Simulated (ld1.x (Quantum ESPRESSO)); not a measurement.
# copper TM: all-electron and pseudo phase curves

Cu, norm-conserving Troullier–Martins (Kleinman–Bylander form), made with ld1.x (Quantum ESPRESSO) 7.5 (PBE, scalar-relativistic). Core [Ar], reference 3d10 4s0 4p0 (charge +1). Waves: 4s (bound, empty): rc 1.70 bohr; 4p (bound, empty): rc 2.25 bohr; 3d (bound): rc 1.20 bohr. Local part: all-electron potential smoothed inside 2.00 bohr (lloc = -1). Core correction: a·sin(br)/r model core inside 1.25 bohr.

The phase is arctan(r·u′/u) with u = r·R(r), unwrapped; energies in Ry, scanned from -3 to 5 Ry. A pole is an energy at which the radial function vanishes at the test radius. The pseudo phase is shifted by a multiple of π to meet the all-electron one at the reference energy, and phase errors are pseudo minus all-electron; the curves can meet again beyond the range given. Levels narrower than the energy grid can be missing from the lists of poles.

Task: For each channel, where are the poles, and over which energies does the pseudopotential scatter like the atom?

Result:

```tsv
channel	radius (bohr)	reference energy (Ry)	poles, all-electron	poles, pseudo	unbroken range about the reference energy with phases within 0.05 rad	phase error 1 Ry above the reference energy (rad)
s	2.46	-0.87	0.99	0.82, 3.27	below 1.4	-0.009
p	2.46	-0.48	2.12	1.84	below 2.3	-0.014
d	2.46	-1.00	-0.88, 4.14	-0.88, 4.70	below 0.6	+0.013
```

Phases in the p channel:

| E (Ry) | all-electron | pseudo |
| --- | --- | --- |
| -3.00 | 1.292 | 1.289 |
| -2.52 | 1.255 | 1.252 |
| -2.04 | 1.201 | 1.198 |
| -1.56 | 1.113 | 1.110 |
| -1.08 | 0.946 | 0.944 |
| -0.60 | 0.542 | 0.541 |
| -0.12 | -0.392 | -0.396 |
| 0.36 | -1.072 | -1.085 |
| 0.84 | -1.333 | -1.349 |
| 1.32 | -1.457 | -1.480 |
| 1.80 | -1.533 | -1.565 |
| 2.28 | -1.588 | -1.635 |
| 2.76 | -1.634 | -1.710 |
| 3.24 | -1.678 | -1.823 |
| 3.72 | -1.725 | -2.098 |
| 4.20 | -1.785 | -3.366 |
| 4.68 | -1.871 | -4.318 |

The run behind this took 1.2 s of wall time on one thread (processor not recorded).
